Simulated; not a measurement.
## A basis-limit estimate, worked out

An elementary step of C$_{2}$H$_{8}$AlN, closed shell (C₂H₈AlN ([CH3][N]([CH3])[AlH2]) → C₂H₅N (C=NC) + AlH₃ (still joined by a long Al–N bond); bonds formed: Al1–H5; bonds broken: C4–H5; bonds weakened to dative contacts: Al1–N2). “Start” is the structure reached by relaxing down from the saddle towards the reactants; PBE0-D4/def2-TZVP structures. The saddle:

```
12
angstrom
Al -0.7507 1.2476 0.6381
N 0.7325 0.0164 0.1019
C 0.5616 -1.3849 0.4639
C 0.3701 0.3413 -1.1138
H -1.3644 1.0134 -0.9216
H -1.5977 0.3660 1.6473
H -0.2436 2.7343 0.8448
H 1.2455 -2.0063 -0.1207
H 0.7935 -1.5154 1.5193
H -0.4623 -1.7389 0.2936
H 0.6460 1.3232 -1.4922
H 0.0697 -0.3969 -1.8607
```

Program: an electronic-structure code. Basis: def2-TZVPP and def2-QZVPP. Cores are frozen in the correlated methods.

Energies in eV:

| quantity | saddle | start |
| --- | --- | --- |
| Hartree–Fock, triple zeta (X = 3) | -10251.88483 | -10253.93341 |
| Hartree–Fock, quadruple zeta (X = 4) | -10252.26807 | -10254.31715 |
| MP2 correlation, X = 3 | -17.85680 | -17.77121 |
| MP2 correlation, X = 4 | -19.01328 | -18.93102 |
| CCSD(T) correlation, X = 3 | -19.91035 | -19.71457 |

Q: Work out the barrier at the basis limit: extrapolate Hartree–Fock as E(X) = E∞ + A exp(−7.88 √X) and the MP2 correlation as E(X) = E∞ + B X^−2.97 (the exponents that Neese and Valeev fitted for def2-TZVPP and QZVPP), then add CCSD(T) − MP2 in triple zeta.

A: Each step is linear, so take the differences first (saddle − start): Hartree–Fock 2.04858 (X = 3) and 2.04908 (X = 4); MP2 correlation -0.08559 and -0.08226; CCSD(T) correlation -0.19578.
Two points give E∞ = E(4) + w [E(4) − E(3)], with w = 1/(exp(7.88 (2 − √3)) − 1) = 0.1377 for Hartree–Fock and w = 1/((4/3)^2.97 − 1) = 0.7407 for the correlation.
Hartree–Fock: 2.04908 + 0.1377 × 0.00050 = 2.0491 eV.
MP2 correlation: -0.08226 + 0.7407 × 0.00333 = -0.0798 eV.
CCSD(T) − MP2: -0.19578 − (-0.08559) = -0.1102 eV.
Sum: 2.0491 + (-0.0798) + (-0.1102) = 1.8591 eV, or 42.87 kcal/mol. Plain CCSD(T) in triple zeta gives 1.8528 eV, so the larger basis shifts the result by 0.0063 eV.

T1 diagnostic: at most 0.017.

Such eliminations are a main way in which metal alkyl precursors decompose in metal-organic vapour deposition.

Labels in which every atom is bracketed show which atoms are joined, not bond orders.

For scale, one of the runs: CCSD(T)/def2-TZVPP, 247 basis functions, launched by `dft run in.yaml --threads 4 --pin off --events-out ev --progress --plain --max-ram 9574MiB`. The run took 74 s on 4 CPU threads of an Arm Neoverse V2 (shared host), with 5 GiB of host memory at its peak.
